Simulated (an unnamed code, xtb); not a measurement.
Relative energy of two isomers of CH7ClSiSn

We compare a, `C[Si@H](Cl)[SnH3]`, a singlet, with b, `C[SiH2][SnH2][Cl]`, a singlet. Both are isolated molecules in the gas phase, relaxed with PBE0-D3(BJ)/def2-SVP; each stands in its lowest conformer found.

Quicker runs give these differences E(b) − E(a): GFN2-xTB −1.24 kcal/mol; HF/STO-3G −10.08 kcal/mol (at GFN2-xTB geometries); r2SCAN-D4/def2-SVP −2.92 kcal/mol (at GFN2-xTB geometries).

Task: Estimate E(b) − E(a) at the level CCSD(T)/def2-SVP + ΔMP2/def2-TZVPP.

Result: Too close to call at this level: CCSD(T)/def2-SVP + ΔMP2/def2-TZVPP gives E(b) − E(a) = +0.99 kcal/mol.

The same difference at several levels:

```tsv
level	geometry	E(b) − E(a) (kcal/mol)	departure from the last row (kcal/mol)	job, with rough time for the two
GFN2-xTB	GFN2-xTB	−1.24	−2.23	optimisation
HF/STO-3G	GFN2-xTB	−10.08	−11.06	single point, 0.72 s
r2SCAN-D4/def2-SVP	GFN2-xTB	−2.92	−3.91	single point, 2.3 s
PBE0-D3(BJ)/def2-SVP	PBE0-D3(BJ)/def2-SVP	−0.55	−1.53	optimisation, 62 s
HF/def2-SVP	PBE0-D3(BJ)/def2-SVP	−2.66	−3.65	part of the CCSD(T) run
MP2/def2-SVP	PBE0-D3(BJ)/def2-SVP	−0.74	−1.73	part of the CCSD(T) run
CCSD(T)/def2-SVP	PBE0-D3(BJ)/def2-SVP	−0.96	−1.95	single point
CCSD(T)/def2-SVP + ΔMP2/def2-TZVPP	PBE0-D3(BJ)/def2-SVP	+0.99		single point, 25 s
```

As drawn, b has 1 Cl–Sn, 1 Si–H in place of 1 Cl–Si, 1 Sn–H.

The largest departure from CCSD(T)/def2-SVP + ΔMP2/def2-TZVPP is that of HF/STO-3G, 11.06 kcal/mol. The last row adds to CCSD(T) the change of the MP2 difference between the two basis sets, here +1.95 kcal/mol.

With harmonic frequencies from PBE0-D3(BJ)/def2-SVP (ideal gas, rigid rotor, one conformer each, 298.15 K, 1 atm): on the last row, ΔE + ΔZPE = +1.69 kcal/mol. A mode under 50 cm⁻¹ makes harmonic enthalpies and free energies unreliable, so none is given.

The correlated steps freeze 15 core orbitals; the filled d shell of Sn is correlated, in a basis made for valence electrons. Atoms past krypton carry core potentials in the def2 sets, other sets are all-electron and non-relativistic, and no spin–orbit term is included. Codes used: unnamed code, xtb 6.7.1; the last row on 2 threads of Intel(R) Xeon(R) 6975P-C (Granite Rapids) on a shared host.
